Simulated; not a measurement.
Reactions of CH₆ClNSi, SMILES `NC[SiH2]Cl`.

Computed with an electronic-structure code on PBE0-D4/def2-TZVP structures; ΔE is electronic, products minus reactants. CBS: MP2 limit from def2 TZ/QZ plus the TZ coupled-cluster correction, frozen cores. This one scheme is used for every species. DFT in def2-TZVPP. One conformer a species, not always the lowest.

```csv
reaction,PBE-D4 (kJ/mol),MP2/CBS(def2) (kJ/mol),ωB97M-V (kJ/mol)
`NC[SiH2]Cl` + `[CH3][AlH][BH]N` → `[CH3][AlH][SiH2]Cl` + `NBCN`,-39,-31,-31
`NC[SiH2]Cl` + NH₃ → `NC[SiH2]N` + HCl,56,57,53
`NC[SiH2]Cl` + `C[SiH](N)S` → `C[SiH](S)[SiH2]Cl` + `NCN`,84,116,111
`NC[SiH2]Cl` + `C=CN(C)[SiH3]` → `C=CN([SiH3])[SiH2]Cl` + `CCN`,-78,-93,-87
`NC[SiH2]Cl` + H–F → `NC[SiH2]F` + HCl,-25,-26,-34
`NC[SiH2]Cl` + `N[Si](O)(O)F` → `O[Si](O)(F)N[SiH2]Cl` + CH₃NH₂,-67,-75,-73
`NC[SiH2]Cl` + `CC(O)(F)S` → `OC(F)(S)[SiH2]Cl` + `CCN`,35,44,43
`NC[SiH2]Cl` + `BNCC` → `BN(CC)[SiH2]Cl` + CH₃NH₂,-42,-57,-50
`NC[SiH2]Cl` + `CBO` → `CBOCN` + `[SiH3]Cl`,60,67,60
`NC[SiH2]Cl` + H₂O → `OC[SiH2]Cl` + NH₃,16,27,19
```

Give the CCSD(T)/CBS values in the same order. (Best estimate.)

The program gave: -33, 54, 107, -91, -31, -74, 43, -54, 60, 23 kJ/mol.

Largest T1 diagnostic: 0.012, for `[CH3][AlH][BH]N`.

Wall-clock times of runs on species here: CCSD(T)/def2-TZVPP single point (27 runs), 0.25 s to 11 min each. They ran on 2 to 4 threads of various AMD EPYC, Arm Neoverse and Intel Xeon processors (where recorded), plus one NVIDIA H100 GPU for 3 of the runs. Some shared hosts and GPUs; development build.
